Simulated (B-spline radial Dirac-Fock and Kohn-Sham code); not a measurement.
## Magnetic form factor of the 3d shell of Po⁵⁹⁺

System: Po⁵⁹⁺, [Ar] 3d7.

Input file task.json (cfg lists n, l and occupation; rrms is the nuclear radius in fm):

```json
{"items": [{
  "Z": 84,
  "q": 59,
  "cfg": [[1, 0, 2], [2, 0, 2], [2, 1, 6], [3, 0, 2], [3, 1, 6], [3, 2, 7]],
  "A": 209,
  "rrms": 5.5628,
  "do": ["scatter"],
  "s": [0.0, 0.04, 0.05, 0.07, 0.09, 0.11, 0.13, 0.17, 0.21, 0.27, 0.33, 0.42, 0.52, 0.65, 0.82, 1.03, 1.29, 1.61, 2.02, 2.53, 3.17, 3.97, 4.98],
  "pz": [0, 0.1, 0.15, 0.21, 0.31, 0.45, 0.66, 0.97, 1.4, 2.1, 3.0, 4.4, 6.4, 9.4, 14.0, 20.0, 29.0, 43.0, 63.0, 91.0, 130.0],
  "hv_scatter": [5000, 8047.8, 10000, 17479.3, 30000, 50000, 200000, 500000]
}]}
```

Run with: `python xray_run.py task.json out`

These are calculated numbers from a radial atomic solver; the model is Dirac-Fock densities. ⟨j_K⟩ is the integral of the 3d radial density with the spherical Bessel function j_K(4πsr), s = sin θ/λ.

| s (Å⁻¹) | ⟨j0⟩ | ⟨j2⟩ | ⟨j4⟩ |
| --- | --- | --- | --- |
| 0 | 1.0000 | 0.0000 | 0.0000 |
| 0.04 | 0.9997 | 0.0001 | 0.0000 |
| 0.05 | 0.9995 | 0.0002 | 0.0000 |
| 0.07 | 0.9991 | 0.0004 | 0.0000 |
| 0.09 | 0.9985 | 0.0006 | 0.0000 |
| 0.11 | 0.9978 | 0.0009 | 0.0000 |
| 0.13 | 0.9969 | 0.0012 | 0.0000 |
| 0.17 | 0.9947 | 0.0021 | 0.0000 |
| 0.21 | 0.9919 | 0.0032 | 0.0000 |
| 0.27 | 0.9866 | 0.0053 | 0.0000 |
| 0.33 | 0.9801 | 0.0079 | 0.0000 |
| 0.42 | 0.9680 | 0.0127 | 0.0001 |
| 0.52 | 0.9514 | 0.0192 | 0.0002 |
| 0.65 | 0.9251 | 0.0295 | 0.0004 |
| 0.82 | 0.8834 | 0.0454 | 0.0009 |
| 1.03 | 0.8224 | 0.0681 | 0.0021 |
| 1.29 | 0.7358 | 0.0988 | 0.0049 |

Radial moments of the shell: ⟨r²⟩ = 0.02502, ⟨r⁴⟩ = 0.001054, ⟨r⁶⟩ = 6.719e-05 in powers of bohr.
